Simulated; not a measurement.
The numbers below are computed, except where a source is named.
Kinetic energies: the exact non-interacting value of the Kohn-Sham orbitals and orbital-free approximations, as 100 (|E| - |E exact|)/|E exact|, negative where the magnitude is too small. Species: Fe3+ [Ar] 3d5; Ga16+ [Ne] 3s2 3p3; S6+ [Ne]; Rn [Rn]. Code: a radial shooting solver on a logarithmic mesh with Libxc functionals. Model: non-relativistic Kohn-Sham, r2SCAN, spin-polarised, spherical densities, point nucleus; meta-GGA in the generalised Kohn-Sham scheme. Every spin shell is full or empty, so the densities are truly spherical. Functionals are evaluated on that one density, not self-consistently.

functional          Fe3+    Ga16+      S6+       Rn
exact (hartree)  1260.74  1792.72  387.609  21866.5
Thomas-Fermi       -6.52    -6.74    -7.18    -4.49
von Weizsacker    -47.80   -46.39   -37.41   -65.44
TF + vW           +45.68   +46.88   +55.41   +30.07
TF + vW/9          -0.72    -0.78    -0.23    -0.65
TF + vW/5          +3.92    +3.99    +5.34    +2.42
revAPBEK           +0.39    +0.32    +0.90    +0.20
Perdew 92          -0.71    -0.77    -0.21    -0.64
Pearson            -1.28    -1.46    -1.42    -0.79
LKT               +25.22   +26.10   +32.28   +15.51
PG1               +20.12   +20.91   +26.40   +12.08
DePristo-Kress     -0.05    -0.13    +0.40    -0.18
Ernzerhof          -0.27    -0.25    +0.59    -0.45

Time and hardware: 4 timed runs behind this took 0.08 to 0.24 s of wall time each, on one thread (processor not recorded).
